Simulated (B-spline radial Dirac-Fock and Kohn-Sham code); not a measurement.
# X-ray scattering factor of Sr³⁺

System: Sr³⁺ in the configuration 1s2 2s2 2p6 3s2 3p6 3d10 4s2 4p5.

Model: Dirac-Fock orbitals of the configuration average with a finite nucleus. Program: a radial B-spline solver. f₀ is the Fourier transform of the spherical electron density, S the Waller-Hartree incoherent function, and s = sin θ/λ. The electron scattering factor follows from the Mott-Bethe formula f_e = 0.023934 Å⁻¹·(Z − f₀)/s².

```
s (Å⁻¹)      f₀       S  f_e (Å)
      0  35.000   0.000        –
   0.08  33.989   1.091   14.999
    0.1  33.456   1.635   10.875
   0.12  32.837   2.242    8.582
   0.16  31.402   3.560    6.168
   0.19  30.220   4.572    5.158
   0.24  28.192   6.207    4.075
    0.3  25.865   8.024    3.227
   0.37  23.473   9.925    2.540
   0.46  20.924  12.030    1.931
   0.57  18.349  14.186    1.448
    0.7  15.701  16.379    1.089
   0.87  12.692  18.891    0.800
   1.08   9.826  21.511    0.578
   1.34   7.599  24.083    0.405
   1.67   6.147  26.453    0.273
   2.07   5.176  28.427    0.183
   2.57   4.183  30.130    0.123
   3.19   3.089  31.536    0.082
   3.96   2.138  32.584    0.055
   4.91   1.529  33.305    0.036
   6.09   1.202  33.839    0.024
   7.56   0.985  34.273    0.016
```

f₀ starts at the number of electrons, 35, and has fallen to half at s ≈ 0.61 Å⁻¹. The sum of ⟨r²⟩ over the electrons is 22.33 bohr². For an ion f_e diverges as s goes to zero, because of the net charge.

Values without a named source are computed, but for edge energies of neutral atoms, which are taken from tables.
